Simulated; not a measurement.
Values are calculated unless marked as measured or tabulated.
All-electron atom: Bh I in [Rn] 5f14 6d5 7s2. Code: a radial shooting solver on a logarithmic mesh with Libxc functionals. Model: Dirac Kohn-Sham, BLYP, spin-unpolarised, spherical densities, finite nucleus; open shells fill j = l - 1/2 first; Fermi nuclear charge, rms radius 5.97 fm (estimated from 0.836 A^(1/3) + 0.57 fm).

X-ray form factor f0, the Fourier transform of the density (f0(0) = 107):

sin(theta)/lambda (1/angstrom)  f0 (electrons)
0.05                                   105.507
0.1                                    101.694
0.15                                    96.806
0.2                                     91.695
0.25                                    86.703
0.3                                     81.931
0.4                                     73.176
0.5                                     65.596
0.6                                     59.199
0.8                                     49.370
1                                       42.343
1.25                                    35.917
1.5                                     30.921
2                                       23.087

Timing: the calculation behind this took 0.28 s on one thread (processor not recorded).
